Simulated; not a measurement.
All-electron atom: Pu XXXVIII in [Kr] 4d10 4f11.

Method: scalar-relativistic Kohn-Sham, exchange-only LDA, spin-polarised, spherical densities, point nucleus; open shells are filled with parallel spins first (spin-orbit coupling, left out, can overturn this in heavy ions); computed with a radial shooting solver on a logarithmic mesh with Libxc functionals.

Energy parts (eV):
total: -784446.06
kinetic: 935872.12
electron-nucleus: -1921489.85
Hartree: 212520.83
exchange: -11349.16

Orbitals (lengths in bohr, moments of r in powers of bohr; r(max) is where P^2 peaks; r(90%) holds 90 % of the orbital's charge):
[
 {"orbital": "1s up", "occ.": "1", "eigenvalue (eV)": "-123631.9", "r(max)": "0.007802", "r(90%)": "0.0245", "<r^4>": "1.740e-07"},
 {"orbital": "1s down", "occ.": "1", "eigenvalue (eV)": "-123631.9", "r(max)": "0.007802", "r(90%)": "0.0245", "<r^4>": "1.740e-07"},
 {"orbital": "2s up", "occ.": "1", "eigenvalue (eV)": "-24356.48", "r(max)": "0.04668", "r(90%)": "0.0867", "<r^4>": "0.00002356"},
 {"orbital": "2s down", "occ.": "1", "eigenvalue (eV)": "-24356.22", "r(max)": "0.04668", "r(90%)": "0.0867", "<r^4>": "0.00002356"},
 {"orbital": "2p up", "occ.": "3", "eigenvalue (eV)": "-20297.80", "r(max)": "0.04016", "r(90%)": "0.0851", "<r^4>": "0.00002196"},
 {"orbital": "2p down", "occ.": "3", "eigenvalue (eV)": "-20297.56", "r(max)": "0.04016", "r(90%)": "0.0851", "<r^4>": "0.00002196"},
 {"orbital": "3s up", "occ.": "1", "eigenvalue (eV)": "-7132.151", "r(max)": "0.1322", "r(90%)": "0.210", "<r^4>": "0.0008232"},
 {"orbital": "3s down", "occ.": "1", "eigenvalue (eV)": "-7127.831", "r(max)": "0.1322", "r(90%)": "0.210", "<r^4>": "0.0008222"},
 {"orbital": "3p up", "occ.": "3", "eigenvalue (eV)": "-6010.484", "r(max)": "0.1355", "r(90%)": "0.221", "<r^4>": "0.0009951"},
 {"orbital": "3p down", "occ.": "3", "eigenvalue (eV)": "-6005.914", "r(max)": "0.1355", "r(90%)": "0.220", "<r^4>": "0.0009936"},
 {"orbital": "3d up", "occ.": "5", "eigenvalue (eV)": "-5077.668", "r(max)": "0.1107", "r(90%)": "0.207", "<r^4>": "0.0007652"},
 {"orbital": "3d down", "occ.": "5", "eigenvalue (eV)": "-5074.028", "r(max)": "0.1107", "r(90%)": "0.207", "<r^4>": "0.0007634"},
 {"orbital": "4s up", "occ.": "1", "eigenvalue (eV)": "-2714.944", "r(max)": "0.2911", "r(90%)": "0.432", "<r^4>": "0.01515"},
 {"orbital": "4s down", "occ.": "1", "eigenvalue (eV)": "-2708.738", "r(max)": "0.2912", "r(90%)": "0.432", "<r^4>": "0.01518"},
 {"orbital": "4p up", "occ.": "3", "eigenvalue (eV)": "-2337.927", "r(max)": "0.3109", "r(90%)": "0.466", "<r^4>": "0.02042"},
 {"orbital": "4p down", "occ.": "3", "eigenvalue (eV)": "-2332.137", "r(max)": "0.3110", "r(90%)": "0.467", "<r^4>": "0.02047"},
 {"orbital": "4d up", "occ.": "5", "eigenvalue (eV)": "-1977.625", "r(max)": "0.3111", "r(90%)": "0.486", "<r^4>": "0.02352"},
 {"orbital": "4d down", "occ.": "5", "eigenvalue (eV)": "-1971.930", "r(max)": "0.3112", "r(90%)": "0.486", "<r^4>": "0.02362"},
 {"orbital": "4f up", "occ.": "7", "eigenvalue (eV)": "-1611.116", "r(max)": "0.2635", "r(90%)": "0.477", "<r^4>": "0.02121"},
 {"orbital": "4f down", "occ.": "4", "eigenvalue (eV)": "-1604.655", "r(max)": "0.2637", "r(90%)": "0.478", "<r^4>": "0.02137"}
]

The highest occupied level is 4f down at -1604.7 eV. Spin moment in Bohr magnetons: 3. Summed over all electrons, <r^2> = 3.869 bohr^2, which gives a Langevin (diamagnetic) susceptibility term of -3.06 x 10^-6 cm^3/mol.

Timing: the run behind this took 0.21 s of wall time on one thread (processor not recorded).
